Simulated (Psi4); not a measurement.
Psi4 was given this input for the propane cation, with one C–H bond of the central carbon stretched to 1.8 times its length:
```
memory 2 GB

molecule {
1 2
C     1.16119233    0.51045300   -0.28319118
C     0.10324296   -0.51099326   -0.05406700
C    -1.25563572   -0.04301253    0.33264996
H     2.03156328    0.08772002   -0.78312997
H     0.78175637    1.38804567   -0.81681340
H     1.53408150    0.93717338    0.66136221
H     0.48337960   -1.27056316    0.66551562
H    -0.05538055   -1.74529626   -1.62457739
H    -1.87576720   -0.85882101    0.70154158
H    -1.22104897    0.78620005    1.04686524
H    -1.80188075    0.38827889   -0.52111921
}

set {
  basis def2-sv(p)
  reference uhf
  stability_analysis follow
  scf_type pk
}

energy('scf')
print_variables()
```

**Question.** What does this run give for the <S^2>, number of basis functions, nuclear repulsion energy, total energy?

**Answer.** 
| Quantity | Value |
|---|---|
| <S^2> | 0.752 |
| number of basis functions | 58 |
| nuclear repulsion energy | 80.7617 Eh |
| total energy | -117.7328 Eh |

These values belong to the state on which the SCF converged, which isn't shown to be the lowest.
